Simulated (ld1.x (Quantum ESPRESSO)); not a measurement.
Pseudopotential generation for Au: ultrasoft, LDA (PZ), fully relativistic.

Input for ld1.x (Quantum ESPRESSO) 7.5:

```
&input
   title='Au', zed=79., rel=2, dft='PZ', iswitch=3,
   config='[Xe] 4f14 5d9 6s0 6p0', rel_dist='average',
   nld=5, rlderiv=2.50, eminld=-8.0, emaxld=5.0, deld=0.04
 /
 &inputp
   pseudotype=3, tm=.true., lloc=-1, rcloc=1.40,
   nlcc=.false.,
   which_augfun='PSQ', rmatch_augfun=1.35,
   file_pseudopw='Au.UPF', file_wfcaegen='ae.wfc', file_wfcncgen='nc.wfc', file_beta='beta', file_chi='chi', file_wfcusgen='us.wfc'
 /
6
6S  1  0   0.00   0.00  1.65  1.85  0.0
6S  1  0   0.00   1.70  1.65  1.85  0.0
5P  2  1   6.00   0.00  1.65  1.95  0.0
6P  3  1   0.00   0.00  1.65  1.95  0.0
5D  3  2   9.00   0.00  2.05  2.30  0.0
5D  3  2   0.00  -1.05  2.05  2.30  0.0
 &test
   configts(1)='5p6 5d9 6s0 6p0'
 /
```

Command:

```bash
ld1.x < Au.in > Au.out
```

Output (shortened: banner, matrices, multipoles, cross overlaps and the repeated all-electron block are left out):

```
[... start of the log left out ...]

     Fully relativistic calculation: |psi|^2

     Wfc 6S LC norm =  0.99990979 SC norm =  0.00008681 missing  0.00000340

     Wfc 5P LC norm =  0.99949295 SC norm =  0.00050704 missing  0.00000001

     Wfc 5P LC norm =  0.99957280 SC norm =  0.00042713 missing  0.00000007

     Wfc 6P LC norm =  0.99993689 SC norm =  0.00006268 missing  0.00000044

     Wfc 6P LC norm =  0.99994559 SC norm =  0.00004809 missing  0.00000632

     Wfc 5D LC norm =  0.99975894 SC norm =  0.00024097 missing  0.00000009

     Wfc 5D LC norm =  0.99977569 SC norm =  0.00022257 missing  0.00000174
      Wfc-us  6S rcutus= 1.832  Estimated cut-off energy=    35.66 Ry
      Wfc-us  6S rcutus= 1.832  Estimated cut-off energy=    16.41 Ry
      Wfc-us  5P rcutus= 1.926  Estimated cut-off energy=    24.10 Ry
      Wfc-us  5P rcutus= 1.926  Estimated cut-off energy=    23.64 Ry
      Wfc-us  6P rcutus= 1.926  Estimated cut-off energy=    18.50 Ry
      Wfc-us  6P rcutus= 1.926  Estimated cut-off energy=    44.32 Ry
      Wfc-us  5D rcutus= 2.295  Estimated cut-off energy=    22.81 Ry
      Wfc-us  5D rcutus= 2.295  Estimated cut-off energy=    22.70 Ry
      Wfc-us  5D rcutus= 2.295  Estimated cut-off energy=    38.09 Ry
      Wfc-us  5D rcutus= 2.295  Estimated cut-off energy=    36.45 Ry

     Q pseudized with Bessel functions
     Expected ecutrho=     256.6685 due to l1=  2   l2=  2

 %%%%%%%%%%%%%%%%%%%%%%%%%%%%%%%%%%%%%%%%%%%%%%%%%%%%%%%%%%%%%%%%%%%%%%%%%%%%%%
     Error in routine chargeps (1):
     negative rho
 %%%%%%%%%%%%%%%%%%%%%%%%%%%%%%%%%%%%%%%%%%%%%%%%%%%%%%%%%%%%%%%%%%%%%%%%%%%%%%

     stopping ...
```

The run stopped because the spherical valence density built from the smooth waves and the augmentation charge turned negative at some radius.

The run took about 0.23 s on one core of a shared server CPU.
